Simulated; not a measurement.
Kinetic energies: the exact non-interacting value of the Kohn-Sham orbitals and orbital-free approximations, as 100 (|E| - |E exact|)/|E exact|, negative where the magnitude is too small. Species: Mg+ [Ne] 3s1; Es46+ [Kr] 4d10 4f7; Tc+ [Kr] 4d5 5s1; Xe [Xe]. Method: non-relativistic Kohn-Sham, exchange-only LDA, spin-polarised, spherical densities, point nucleus; computed with a radial shooting solver on a logarithmic mesh with Libxc functionals. Every spin shell is full or empty, so the densities are truly spherical. Functionals are evaluated on that one density, not self-consistently.

functional,Mg+,Es46+,Tc+,Xe
exact (hartree),198.010,29235.1,4198.17,7223.66
Thomas-Fermi,-7.96,-4.52,-5.53,-5.19
von Weizsacker,-33.73,-65.31,-56.33,-59.52
TF + vW/9,-0.59,-0.67,-0.68,-0.69
TF + vW/5,+5.30,+2.41,+3.20,+2.91
LC94,+0.03,+0.01,+0.07,+0.05
revAPBEK,+0.59,+0.16,+0.33,+0.27
Perdew 92,-0.58,-0.66,-0.67,-0.68
Thakkar,-0.07,-0.82,-0.51,-0.62
LKT,+34.10,+15.64,+20.33,+18.58
PG1,+27.86,+12.23,+16.01,+14.57
Ernzerhof,+0.20,-0.44,-0.38,-0.43

Run times: 4 timed runs behind this took 0.07 to 0.14 s of wall time each, on one thread (processor not recorded).
